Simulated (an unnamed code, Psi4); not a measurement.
Here is a job for Psi4.
```
memory 2 GB

molecule mol {
1 2
  Cl    2.075346    0.354900    0.018240
  C     0.583097   -0.366983   -0.001026
  C    -0.583097    0.366983    0.001026
  Cl   -2.075346   -0.354900   -0.018240
  H     0.558084   -1.455093   -0.015529
  H    -0.558084    1.455093    0.015529
}

set basis cc-pvdz
set reference uks
set scf_type pk
set puream true
set d_convergence 1e-8
set dft_radial_points 99
set dft_spherical_points 590

energy('wb97x')
print_variables()
```

**Question.** Convert this to an input for the unnamed code.

**Answer.** This is not unique; one that fits is 
Unnamed-code input:
```yaml
crystal:
  periodic: [false, false, false]
  atoms:
    - {symbol: Cl, position_ang: [2.07534641, 0.35490021, 0.01824010]}
    - {symbol: C, position_ang: [0.58309707, -0.36698332, -0.00102571]}
    - {symbol: C, position_ang: [-0.58309707, 0.36698332, 0.00102571]}
    - {symbol: Cl, position_ang: [-2.07534641, -0.35490021, -0.01824010]}
    - {symbol: H, position_ang: [0.55808438, -1.45509337, -0.01552916]}
    - {symbol: H, position_ang: [-0.55808438, 1.45509337, 0.01552916]}
basis:
  gaussian:
    orbitals: cc-pVDZ
hamiltonian:
  xc: {name: wB97X}
total_charge: 1
magnetization: {spin_polarized: true, initial_magnetization: 1}
accuracy: high
```

Both were run: Psi4 gave -997.423851 Eh and the unnamed code -997.423851 Eh, 0.001 mEh apart.
